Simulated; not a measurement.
All-electron atom: the bromine ion Br10+ in [Ar] 3d7. All-electron calculation, Dirac Kohn-Sham, Wu-Cohen GGA, spin-unpolarised, spherical densities, point nucleus; open shells fill j = l - 1/2 first. Program: a radial shooting solver on a logarithmic mesh with Libxc functionals.

Normalised radial functions P(r) = r R(r) (large component), r in bohr:

```
   r/bohr * 3s1/2 (the largest magnitude, 1.5, reaches the edge; | marks zero)
  0.00144                             |*
 0.001802                             | *
 0.002272                             | *
 0.002842                             |  *
 0.003585                             |  *
 0.004485                             |   *
  0.00561                             |    *
 0.007075                             |     *
 0.008852                             |     *
  0.01116                             |      *
  0.01397                             |       *
  0.01761                             |        *
  0.02204                             |        *
  0.02757                             |       *
  0.03477                             |      *
  0.04349                             |   *
  0.05485                             *
  0.06862                        *    |
  0.08585                   *         |
   0.1083               *             |
   0.1355              *              |
   0.1708                 *           |
   0.2137                         *   |
   0.2674                             |       *
   0.3372                             |                   *
   0.4218                             |                          *
    0.532                             |                          *
   0.6656                             |                    *
   0.8394                             |            *
     1.05                             |     *
    1.314                             | *
    1.657                             *
```

3s1/2: eigenvalue -457.29 eV, 2 radial nodes at r = 0.0550, 0.230 bohr, <r> = 0.532 bohr, 90 % of the charge inside 0.787 bohr.

The calculation behind this took 0.09 s of wall time on one thread (processor not recorded).
